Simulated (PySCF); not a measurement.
## Finite-field polarisability of Os+ (osmium, charge +1)

[Xe] 4f14 5d6 6s1, high-spin 6D determinant. All numbers are calculated (PySCF 2.14, scalar relativity through the core potential, in aug-cc-pVDZ-PP with ECP60MDF). Frozen: 5s2 5p6. Energy changes in a uniform field (μhartree):

```csv
axis,F (au),HF,MP2,CCSD,CCSD(T)
x,0.0024,-98.957,-87.545,-90.817,-90.801
x,0.0048,-395.776,-350.208,-363.258,-363.198
z,0.0024,-100.965,-87.668,-90.318,-90.097
z,0.0048,-403.766,-350.684,-361.239,-360.360
```

By symmetry the remaining axis equals x.

(1) Derive α along x at CCSD(T) from the two fields.

(2) And the mean polarisability at each level?

Spin-orbit coupling, absent here, splits the open shell strongly.

A double-zeta set is small for polarisabilities.

Answers

(1) With ΔE = −αF²/2 − γF⁴/24, α = −(16 ΔE(F) − ΔE(2F))/(6F²) = 31.53 bohr³.

(2) The components xx, yy, zz at CCSD(T) are 31.53, 31.53, 31.28, the third axis being equal by symmetry to one of the two computed. Means: HF 34.59, MP2 30.41, CCSD 31.48, CCSD(T) 31.45 bohr³.
